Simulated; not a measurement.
Species: the gallium ion Ga30+. Configuration: 2s1 (not the ground configuration).

Method: Dirac Kohn-Sham, Wu-Cohen GGA, spin-unpolarised, spherical densities, point nucleus; computed with a radial shooting solver on a logarithmic mesh with Libxc functionals.

Energy parts (eV):
total: -3315.014
kinetic: 3424.826
electron-nucleus: -6747.329
Hartree: 64.671
exchange-correlation: -57.181

Orbitals (lengths in bohr, moments of r in powers of bohr; r(max) is where P^2 peaks):
orbital,occ.,eigenvalue (eV),r(max),<r^2>,<1/r>,small-component weight
2s1/2,1,-3266.006,0.1656,0.04221,7.999,3.24e-03

The highest occupied level is 2s1/2 at -3266.0 eV. Summed over all electrons, <r^2> = 0.04221 bohr^2, which gives a Langevin (diamagnetic) susceptibility term of -0.0334 x 10^-6 cm^3/mol.

The run behind this took 0.02 s on one thread (processor not recorded).
